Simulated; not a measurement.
Basis-set extrapolation for C₂H₈AlNO (PBE0-D4/def2-TZVP geometry, frozen core). Multiplicity 1, RHF reference.

|  | def2-TZVPP | def2-QZVPP |
| --- | --- | --- |
| HF | -451.679870 | -451.697120 |
| MP2 correlation | -0.888472 | -0.951217 |
| CCSD(T) correlation | -0.967729 | not run |

Energies in hartree. Use E(X) = E(∞) + A·exp(−7.88·√X) for Hartree–Fock and E(X) = E(∞) + B·X^(−2.97) for correlation, with X = 3 and 4, and add CCSD(T) minus MP2 of the smaller set to the MP2 limit.

Q: What is the CCSD(T) energy at the basis-set limit?

A: HF limit: -451.697120 + (-0.017250) × 0.13774 = -451.69950. MP2 limit: -0.951217 + (-0.062745) × 0.74074 = -0.99769. Higher-order term: -0.967729 − (-0.888472) = -0.07926. Total: -452.77645 hartree, 338.3 kJ/mol below CCSD(T)/def2-TZVPP.

Wall-clock times of runs on this molecule (13 atoms): PBE0-D4/def2-TZVPP single point, 2.7 s; CCSD(T)/def2-TZVPP single point, 2.9 min. They ran on 4 threads of Arm Neoverse V2. The hosts were shared, so the times are rough. The program was a development build.
